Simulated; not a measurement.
Relaxations of different proposals for one formula. GeH4. Multiplicity 1 throughout.

The numbers are results of frozen-core CCSD(T)/def2-TZVP, restricted, not measurements.

```tsv
	start	first stationary point	final structure	point group	ΔE (kcal/mol)
A	tetrahedral	minimum	same bonds, tetrahedral	Td	0.0
B	square pyramidal with the centre at the apex	minimum	same bonds, tetrahedral	Td	0.0
C	square planar	first-order saddle (D4h; square planar; against the end: Ge–H 1.62 against 1.53 Å; sorted bond angles differing by up to 71°)	same bonds, tetrahedral	Td	0.0
D	seesaw	minimum	same bonds, tetrahedral	Td	0.0
E	trigonal monopyramidal	minimum	same bonds, tetrahedral	Td	0.0
```

A symmetric start tends to keep its symmetry and may stop on a saddle point; such points were followed down their imaginary modes. Run B lost the fourfold (C4v) symmetry of its start in the first step, so it does not show whether a square pyramidal stationary point exists. ΔE is the electronic energy of the final structure above the lowest one found. Bonds are judged by distance (1.2 times the sum of covalent radii, 1.32 for bridging hydrogen, 1.5 where pieces are held stiffly; atoms across a flat four-ring of two O, N, S or halogen bridges, and doubly bridged s-block atoms, are not joined). These are local relaxations, not a global search.
